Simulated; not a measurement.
Consider the ligand exchange at a Ge–Se bond: `[CH3][GeH2][SeH]` + `C[SiH2]O` → `C[SiH2][O][GeH2][CH3]` + H₂Se.

Computed with an electronic-structure code on PBE0-D4/def2-TZVP structures; ΔE is electronic, products minus reactants. CBS: MP2 limit from def2 TZ/QZ plus the TZ coupled-cluster correction, frozen cores. This one scheme is used for every species. DFT in def2-TZVPP. For Ge, Se outer-core shells are correlated without core-valence functions, which leaves a few kJ/mol of doubt a bond. Scalar relativity is left out up to krypton. Each species was taken in one conformer, which may not be the lowest.

CCSD(T)/CBS gives +3.9 kcal/mol.

Q: Another level gave +4.4 kcal/mol. Which?
A. ωB97X-V/def2-TZVPP
B. PBE/def2-TZVPP
C. PBE0-D4/def2-TZVPP
D. r2SCAN-D4/def2-TZVPP

A: D. r2SCAN-D4 4.4, ωB97X-V 3.0, PBE0-D4 5.8, PBE 6.8 kcal/mol.

Largest T1 diagnostic among the species: 0.011.

The D4 term adds −1.2 kcal/mol with B3LYP and −0.8 kcal/mol with PBE0; it sums over pairs of atoms, weighted by their polarisabilities, and B3LYP, whose exchange is more repulsive, gets the larger term. In def2-TZVPP, CCSD(T) changes the Hartree–Fock value by +0.8 kcal/mol (the triples alone add +0.1 kcal/mol) and MP2 changes it by +1.9 kcal/mol.

B3LYP here is the variant with VWN-RPA as its local correlation; programs differ in this.

CCSD(T)/CBS has its own doubt, a few kJ/mol and more with outer-core shells, so smaller differences from it don't rank the levels.

Wall-clock times of runs on species here (3 to 15 atoms): PBE0-D4/def2-TZVPP single point (4 runs), 0.56 to 6 s each on 2 to 4 threads, plus one NVIDIA H100 GPU for one of the runs; PBE0-D4/def2-TZVP vibrational analysis (3 runs), 4.5 s to 2.1 min each on 2 to 4 threads. The processor was AMD EPYC 7R13 (where recorded). Some hosts and some GPUs were shared with other jobs. The program was a development build.
